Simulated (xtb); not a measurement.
OTi, triplet, from a rough starting geometry (GFN-xTB shapes and energies of metal compounds can be far from the true ones).

Here is a job for xtb.
```
$ xtb mol.xyz --gfn 2 --uhf 2 --opt vtight --json

# file mol.xyz
2

Ti     0.08074163    -0.07387677    -0.85126768
O     -0.04734696     0.02650126     0.76603572
```

### Question
Give the total energy at the end of the optimisation at the level xtb with GFN2-xTB.

### Answer
-5.4781 Eh

### Question
What is the computed dipole moment (GFN2-xTB)?

### Answer
6.75 D
